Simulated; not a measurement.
A series at Si: from `C=CC[Si](F)(F)F`, ligands are replaced one by one, each step taking up H₂ and setting free H–F; n counts the steps. PBE0-D4/def2-TZVP geometries. Each molecule was computed in one conformer, which needn't be the lowest.

```csv
n,molecule,"HOMO energy, ωB97M-V/def2-TZVPP (eV)"
0,`C=CC[Si](F)(F)F`,-9.97
1,`C=CC[SiH](F)F`,?
2,`C=CC[SiH2]F`,-9.62
3,`C=CC[SiH3]`,-9.41
```

**Question.** By hand: fit a straight line y = ȳ + b (n − n̄) to the 3 given rows and predict n = 1.

**Answer.** n̄ = 1.667, ȳ = -9.667; Σ(n − n̄)(y − ȳ) = 0.863, Σ(n − n̄)² = 4.667, so b = 0.185 eV a step. Prediction: -9.667 + (0.185) × (-0.667) = -9.79 eV.

**Question.** By hand: compare with the computed value, -9.77 eV, and give the steps along the whole series.

**Answer.** The line misses by 0.02 eV (computed minus predicted). Steps: 0.20, 0.15, 0.21 eV.

The steps differ by up to 0.06 eV without a steady trend. The highest orbital can change its character along such a series. The miss is 3.6 % of the series' range.

Wall-clock times of runs on species here: PBE0-D4/def2-TZVP vibrational analysis (4 runs), 81 s to 5.9 min each. They ran on 2 to 4 threads of various AMD EPYC and Arm Neoverse processors, plus one NVIDIA H100 GPU for one of the runs. Shared hosts and GPUs; development build.
